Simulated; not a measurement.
Reactions of AlH$_{6}$PSi (`[SiH3][AlH][PH2]`).

Computed with an electronic-structure code on PBE0-D4/def2-TZVP structures; ΔE is electronic, products minus reactants. CBS: MP2 limit from def2 TZ/QZ plus the TZ coupled-cluster correction, frozen cores. This one scheme is used for every species. DFT in def2-TZVPP. Elements past krypton have def2 core potentials. For Sn outer-core shells are correlated without core-valence functions, which leaves a few kJ/mol of doubt a bond. Each species was taken in one conformer, which may not be the lowest.

| reaction | CCSD(T)/CBS(def2) (kJ/mol) |
| --- | --- |
| `[SiH3][AlH][PH2]` + H₂S → `[SiH3][AlH][SH]` + PH₃ | -71 |
| `[SiH3][AlH][PH2]` + `C=N` → `C=[N][AlH][SiH3]` + PH₃ | -30 |
| `[SiH3][AlH][PH2]` + `N=C=O` → `O=C=NP` + `[AlH2][SiH3]` | ? |
| `[SiH3][AlH][PH2]` + `N[SiH2]F` → `F[SiH2]NP` + `[AlH2][SiH3]` | 80 |
| `[SiH3][AlH][PH2]` + `BN[SiH](C)C` → `C[SiH](C)NP` + `[BH2][AlH][SiH3]` | 240 |
| `[SiH3][AlH][PH2]` + `C[CH2][SnH2][F]` → `[F][AlH][PH2]` + `C[CH2][SnH2][SiH3]` | -148 |
| `[SiH3][AlH][PH2]` + `C[SiH2]O` → `[OH][AlH][SiH3]` + `C[SiH2]P` | -19 |
| `[SiH3][AlH][PH2]` + `[F][Sn]([Cl])([Cl])[Cl]` → `[SiH3][Sn]([Cl])([Cl])[Cl]` + `[F][AlH][PH2]` | ? |

**Question.** Fill in the missing values. (Estimate.)

**Answer.** The calculation gave: `[SiH3][AlH][PH2]` + `N=C=O` → `O=C=NP` + `[AlH2][SiH3]`: +69.7 kJ/mol; `[SiH3][AlH][PH2]` + `[F][Sn]([Cl])([Cl])[Cl]` → `[SiH3][Sn]([Cl])([Cl])[Cl]` + `[F][AlH][PH2]`: -187.3 kJ/mol.

Largest T1 diagnostic: 0.018, for `N=C=O`.

Wall times of runs on species here (3 to 15 atoms): PBE0-D4/def2-TZVPP single point (22 runs), 0.25 to 12 s each on 2 to 4 threads, plus one NVIDIA H100 GPU for 2 of the runs; PBE0-D4/def2-TZVP vibrational analysis (20 runs), 2.9 s to 3.4 min each on 2 to 4 threads. They ran on various AMD EPYC, Arm Neoverse and Intel Xeon processors (where recorded). Some hosts and some GPUs were shared, and the program was a development build.
